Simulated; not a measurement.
All-electron atom: Fr29+ in [Kr] 4d10 4f12. Method: Dirac Kohn-Sham, LB94 model potential, spin-unpolarised, spherical densities, finite nucleus; open shells fill j = l - 1/2 first; Fermi nuclear charge, rms radius 5.6951 fm; computed with a radial shooting solver on a logarithmic mesh with Libxc functionals.

Unscreened Slater integrals over Kohn-Sham orbitals (cm^-1). Large and small components are both included.

\begin{tabular}{lr}
integral & value \\ \hline
F0(4f7/2,4f7/2) & 534860 \\
F2(4f7/2,4f7/2) & 278060 \\
F4(4f7/2,4f7/2) & 180060 \\
F6(4f7/2,4f7/2) & 131280 \\
F0(4f7/2,4f5/2) & 538100 \\
F2(4f7/2,4f5/2) & 279340 \\
F4(4f7/2,4f5/2) & 180800 \\
G2(4f7/2,4f5/2) & 277080 \\
G4(4f7/2,4f5/2) & 179410 \\
G6(4f7/2,4f5/2) & 130790 \\
F0(4f7/2,4d5/2) & 520660 \\
F2(4f7/2,4d5/2) & 259630 \\
F4(4f7/2,4d5/2) & 168440 \\
G1(4f7/2,4d5/2) & 281280 \\
G3(4f7/2,4d5/2) & 188320 \\
G5(4f7/2,4d5/2) & 136620 \\
F0(4f7/2,4d3/2) & 527870 \\
F2(4f7/2,4d3/2) & 264100 \\
G3(4f7/2,4d3/2) & 192650 \\
G5(4f7/2,4d3/2) & 139430 \\
F0(4f5/2,4f5/2) & 541430 \\
F2(4f5/2,4f5/2) & 280720 \\
F4(4f5/2,4f5/2) & 181620 \\
F0(4f5/2,4d5/2) & 523550 \\
F2(4f5/2,4d5/2) & 259930 \\
F4(4f5/2,4d5/2) & 168280 \\
G1(4f5/2,4d5/2) & 279170 \\
G3(4f5/2,4d5/2) & 187010 \\
G5(4f5/2,4d5/2) & 135690 \\
F0(4f5/2,4d3/2) & 530910 \\
F2(4f5/2,4d3/2) & 264570 \\
G1(4f5/2,4d3/2) & 289930 \\
G3(4f5/2,4d3/2) & 193140 \\
F0(4d5/2,4d5/2) & 514690 \\
F2(4d5/2,4d5/2) & 262770 \\
F4(4d5/2,4d5/2) & 177620 \\
F0(4d5/2,4d3/2) & 521320 \\
F2(4d5/2,4d3/2) & 265390 \\
G2(4d5/2,4d3/2) & 263770 \\
G4(4d5/2,4d3/2) & 178340 \\
F0(4d3/2,4d3/2) & 528310 \\
F2(4d3/2,4d3/2) & 268600 \\
\end{tabular}

The run behind this needed 0.21 s of wall time on one thread (processor not recorded).
